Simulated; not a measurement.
The numbers below are computed, except where a source is named.
The fermium ion Fm4+, configuration [Xe] 4f14 5d10 5f12 6p6 (not the ground configuration).

Level of theory: scalar-relativistic Kohn-Sham, PBE, spin-polarised, spherical densities, finite nucleus; open shells are filled with parallel spins first (spin-orbit coupling, left out, can overturn this in heavy ions); Fermi nuclear charge, rms radius 5.89 fm (estimated from 0.836 A^(1/3) + 0.57 fm) (a radial shooting solver on a logarithmic mesh with Libxc functionals).

Energy parts (Ry):
total: -69371.0092
kinetic: 84753.1065
electron-nucleus: -178229.3295
Hartree: 25202.9908
exchange-correlation: -1097.7769

Orbitals (lengths in bohr, moments of r in powers of bohr; r(90%) holds 90 % of the orbital's charge):
| orbital | occ. | eigenvalue (Ry) | r(90%) |
|---|---|---|---|
| 1s down | 1 | -10481.39 | 0.0224 |
| 1s up | 1 | -10481.39 | 0.0224 |
| 2s up | 1 | -2028.149 | 0.0790 |
| 2s down | 1 | -2028.149 | 0.0790 |
| 2p up | 3 | -1631.110 | 0.0789 |
| 2p down | 3 | -1631.109 | 0.0789 |
| 3s up | 1 | -527.7954 | 0.191 |
| 3s down | 1 | -527.7735 | 0.191 |
| 3p up | 3 | -419.6373 | 0.204 |
| 3p down | 3 | -419.6139 | 0.204 |
| 3d up | 5 | -337.5344 | 0.193 |
| 3d down | 5 | -337.5159 | 0.193 |
| 4s up | 1 | -143.1392 | 0.399 |
| 4s down | 1 | -143.1254 | 0.399 |
| 4p up | 3 | -107.9282 | 0.439 |
| 4p down | 3 | -107.9169 | 0.439 |
| 4d up | 5 | -76.64535 | 0.464 |
| 4d down | 5 | -76.63266 | 0.464 |
| 4f up | 7 | -45.00734 | 0.467 |
| 4f down | 7 | -44.98667 | 0.467 |
| 5s up | 1 | -35.42440 | 0.799 |
| 5s down | 1 | -35.36014 | 0.798 |
| 5p up | 3 | -24.15061 | 0.914 |
| 5p down | 3 | -24.06869 | 0.913 |
| 5d up | 5 | -13.45440 | 1.08 |
| 5d down | 5 | -13.35972 | 1.08 |
| 6p up | 3 | -4.96790 | 2.16 |
| 6p down | 3 | -4.90896 | 2.17 |
| 5f up | 7 | -3.70520 | 1.63 |
| 5f down | 5 | -3.61246 | 1.64 |

The highest occupied level is 5f down at -49.150 eV. The spin density at the nucleus is -37.42 e/bohr^3 (1s -0.07, 2s -1.55, 3s -11.09, 4s 10.46, 5s -35.16). The density falls to 0.001 e/bohr^3 at r = 3.19 bohr. Spin moment in Bohr magnetons: 2. The electron density at the nucleus is 1.367e+07 e/bohr^3 (large components only). Summed over all electrons, <r^2> = 44.52 bohr^2, which gives a Langevin (diamagnetic) susceptibility term of -35.3 x 10^-6 cm^3/mol.

Cost: the calculation behind this took 0.41 s of wall time on one thread (processor not recorded).
